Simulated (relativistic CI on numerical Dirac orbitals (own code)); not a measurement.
# Sensitivity of the levels of Md XIV to α and to the nuclear radius

Computed by Dirac-Coulomb-Breit CI, orbitals from a KLI potential per configuration, derivatives by finite differences, unscaled Slater integrals, QED left out (own radial code, finite nucleus).

Configurations in the expansion (outside the closed core [Xe] 4f14 5d10 6s2): 5f6 6p2. The list is cut by size and lacks configurations that can hold low levels.

With x = (α/α₀)² − 1 an excitation energy changes as ω = ω₀ + qx; K = 2q/ω₀ is the relative enhancement. Terms are leading LS components, so labels can repeat. The field-shift factor is F = δν/δ⟨r²⟩ for the transition from the lowest level.

Lowest level 5f6 6p2 5D_0.

| Level | ω₀ (cm⁻¹) | q (cm⁻¹) | K | F (GHz/fm²) |
| --- | --- | --- | --- | --- |
| 5f6 6p2 7F_1 | 13218.2 | 20650 | 3.12 | 5.37 |
| 5f6 6p2 7F_2 | 23277.3 | 32000 | 2.75 | 8.76 |
| 5f6 6p2 7F_3 | 30371.6 | 37010 | 2.44 | 10.4 |
| 5f6 6p2 7F_4 | 35657.9 | 39250 | 2.2 | 11.4 |
| 5f6 6p2 5G_6 | 37595.8 | 23340 | 1.24 | 9.56 |
| 5f6 6p2 7F_0 | 37773.7 | 35040 | 1.86 | 11.5 |
| 5f6 6p2 7F_5 | 39157.6 | 38130 | 1.95 | 11.8 |
| 5f6 6p2 5L_6 | 49708.0 | 35530 | 1.43 | 13.4 |
| 5f6 6p2 7F_1 | 50856.6 | 41280 | 1.62 | 14.6 |
| 5f6 6p2 5G_2 | 54101.6 | 24370 | 0.901 | 11.3 |
| 5f6 6p2 5H_3 | 56691.2 | 27470 | 0.969 | 11.8 |
| 5f6 6p2 5K_5 | 60002.6 | 34040 | 1.13 | 13.2 |
| 5f6 6p2 5I_4 | 60113.4 | 30850 | 1.03 | 12.4 |
| 5f6 6p2 5L_7 | 60875.9 | 35530 | 1.17 | 14.9 |
| 5f6 6p2 5D_2 | 61487.8 | 42470 | 1.38 | 16.3 |
| 5f6 6p2 5L_6 | 67113.7 | 46590 | 1.39 | 17.6 |
| 5f6 6p2 5F_3 | 67887.1 | 39160 | 1.15 | 16.4 |
| 5f6 6p2 5L_8 | 68582.0 | 39080 | 1.14 | 17 |
| 5f6 6p2 5H_5 | 68949.0 | 31430 | 0.912 | 14.2 |
| 5f6 6p2 5H_4 | 69101.2 | 37370 | 1.08 | 16 |
| 5f6 6p2 5L_10 | 69636.5 | 35010 | 1.01 | 16.7 |
| 5f6 6p2 5G_2 | 70709.6 | 36760 | 1.04 | 15.2 |
| 5f6 6p2 5L_9 | 73004.2 | 41460 | 1.14 | 17.7 |

At this charge energies of transitions that change n are usually good to better than 1 %, and those within a shell (Δn = 0) to a few per cent. Terms inside the open d or f shell come out 10 to 20 % too wide with unscaled integrals. Levels and lines within the n = 5 or 6 shells can be off by up to 10 % or somewhat more, and those that change n by about 2 %, since core polarisation is missing.
